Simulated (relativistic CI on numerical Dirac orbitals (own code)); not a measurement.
Computed by Dirac-Coulomb-Breit CI, KLI orbitals optimised for each configuration, QED by a radiative potential, unscaled Slater integrals (own radial code, finite nucleus).

Configurations in the expansion (outside the closed core [Ar] 3d10): 4s2.4p6.4d4, 4s2.4p6.4d3.4f, 4s2.4p5.4d5, 4s2.4p5.4d4.4f, 4s.4p6.4d5, 4s.4p6.4d4.4f, 4s2.4p6.4d2.4f.5s, 4s2.4p6.4d3.5s, 4s2.4p6.4d3.5p, 4s2.4p6.4d3.5d, 4s2.4p5.4d4.5s, 4p6.4d5.4f, 4s2.4p6.4d3.5f, 4s.4p6.4d3.4f.5s, 4s2.4p6.4d2.5s.5p, 4s2.4p6.4d3.6s, 4s2.4p6.4d3.6p, 4p6.4d5.5p, 4p6.4d6, 4p5.4d7, 4p5.4d6.4f, 4s2.4p6.4d2.5s2, 4s2.4p6.4d.4f.5s2, 4s2.4p5.4d2.4f.5s2, 4s.4p6.4d2.4f.5s2. Double excitations out of closed p, d and f shells are left out; levels of such configurations are missing from the list, as are those of other unlisted configurations, and high levels can miss mixing partners. These lack a partner that the ground configuration has and come out too high: 4s2.4p5.4d4.5s.

At this charge energies of transitions that change n are usually good to better than 1 %, and those within a shell (Δn = 0) to a few per cent.

Outline of the computed level scheme of Cm LVII. Lowest level of each configuration: 4s2.4p6.4d4 3P_0 at 0.000 eV; 4s2.4p5.4d5 3F°_4 at 320.428 eV; 4s2.4p6.4d3.4f 3H°_4 at 360.568 eV.

Some strong electric-dipole decays among the lowest 45 levels: 4s2.4p5.4d5 3D°_1 → 4s2.4p6.4d4 3P_0 (4.0e+11 s⁻¹); 4s2.4p5.4d5 3D°_1 → 4s2.4p6.4d4 5D_2 (2.3e+10 s⁻¹); 4s2.4p6.4d3.4f 3H°_5 → 4s2.4p6.4d4 3F_4 (1.5e+10 s⁻¹); 4s2.4p5.4d5 3P°_2 → 4s2.4p6.4d4 3F_3 (1.3e+10 s⁻¹); 4s2.4p5.4d5 3F°_4 → 4s2.4p6.4d4 3F_4 (1.3e+10 s⁻¹); 4s2.4p6.4d3.4f 3D°_2 → 4s2.4p6.4d4 5D_2 (8.6e+09 s⁻¹); 4s2.4p5.4d5 3D°_3 → 4s2.4p6.4d4 5D_2 (8.2e+09 s⁻¹); 4s2.4p5.4d5 3D°_3 → 4s2.4p6.4d4 3F_4 (6.9e+09 s⁻¹).

LS names give the leading component of a level, which can be under half, so a name can repeat, a term be missing and a line seem to break the LS rules.

The calculation behind this took 8 s (wall time) on one thread of Intel Xeon 6975P-C (Granite Rapids). The host was shared with other jobs, which can slow a run.
